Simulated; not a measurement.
O1.75+, 6.25 electrons, occupied as [He] 2s2 2p(up 1.25, down 1) (fractional occupations, a model configuration).

Calculated with a radial shooting solver on a logarithmic mesh with Libxc functionals: scalar-relativistic Kohn-Sham, r2SCAN, spin-polarised, spherical densities, finite nucleus; meta-GGA in the generalised Kohn-Sham scheme; Fermi nuclear charge, rms radius 2.6991 fm.

Energy parts (hartree):
total: -73.53825
kinetic: 73.48051
electron-nucleus: -167.58856
Hartree: 27.99986
exchange-correlation: -7.43006

Orbitals (lengths in bohr, moments of r in powers of bohr; <r^-3> diverges for s and p1/2; r(90%) holds 90 % of the orbital's charge):
orbital  occ.  eigenvalue (hartree)  <1/r>  <r^-3>  r(90%)
1s up       1             -20.47613  7.645       -   0.356
1s down     1             -20.46607  7.648       -   0.356
2s up       1              -2.02476  1.394       -    1.63
2s down     1              -1.99901  1.387       -    1.64
2p up    1.25              -1.42180  1.281   6.864    1.71
2p down     1              -1.39389  1.274   6.788    1.72

The highest occupied level is 2p down at -37.930 eV. Summed over all electrons, <r^2> = 5.660 bohr^2, which gives a Langevin (diamagnetic) susceptibility term of -4.48 x 10^-6 cm^3/mol. Spin moment in Bohr magnetons: 0.25. The density falls to 0.001 e/bohr^3 at r = 2.63 bohr.

Time and hardware: the run behind this took 0.22 s (wall time) on one thread (processor not recorded).
